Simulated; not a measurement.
`C[SiH2][O][ZnH]` and `C[SiH2][O][GeH3]` differ in one atom or group.

PBE0-D4/def2-TZVP geometries, multiplicity 1. Each molecule was computed in one conformer, which needn't be the lowest.

Scalar relativity is left out up to krypton.

```
                                        property  `C[SiH2][O][ZnH]`
              LUMO energy (PBE0/def2-TZVPP) / eV              -0.41
             LUMO energy (B3LYP/def2-TZVPP) / eV              -0.70
size of the dipole moment (B3LYP/def2-TZVPP) / D               1.20
           HOMO–LUMO gap (B3LYP/def2-TZVPP) / eV               7.09
  zero-point energy (PBE0-D4/def2-TZVP) / kJ/mol              169.1
         HOMO–LUMO gap (ωB97M-V/def2-TZVPP) / eV              11.22
```

Problem. Give the same properties after the change, and the shifts. (An estimate is asked.)

Solution. The program gave:
```tsv
property	`C[SiH2][O][GeH3]`	shift
LUMO energy (PBE0/def2-TZVPP) / eV	0.05	0.46
LUMO energy (B3LYP/def2-TZVPP) / eV	-0.19	0.51
size of the dipole moment (B3LYP/def2-TZVPP) / D	0.50	-0.70
HOMO–LUMO gap (B3LYP/def2-TZVPP) / eV	7.86	0.77
zero-point energy (PBE0-D4/def2-TZVP) / kJ/mol	214.3	45.2
HOMO–LUMO gap (ωB97M-V/def2-TZVPP) / eV	12.36	1.14
```

With PBE0 the HOMO falls by 0.28 eV and the LUMO rises by 0.46 eV, so the gap widens by about 0.74 eV. PBE moves the HOMO by -0.22 eV and ωB97M-V by -0.27 eV. The zero-point energy changes by 45.2 kJ/mol with +6 modes. Dipoles are sizes alone; their direction can turn.

B3LYP here is the variant with VWN-RPA as its local correlation; programs differ in this.

Wall-clock times of runs on species here (10 to 12 atoms): PBE0-D4/def2-TZVPP single point (2 runs), 3.4 to 4.6 s each on 2 to 4 threads; PBE0-D4/def2-TZVP vibrational analysis (2 runs), 2.3 to 2.5 min each on 2 to 4 threads, plus one NVIDIA H100 GPU for one of the runs. They ran on AMD EPYC 7R13 or Arm Neoverse V2. The hosts and some GPUs were shared, and the program was a development build.
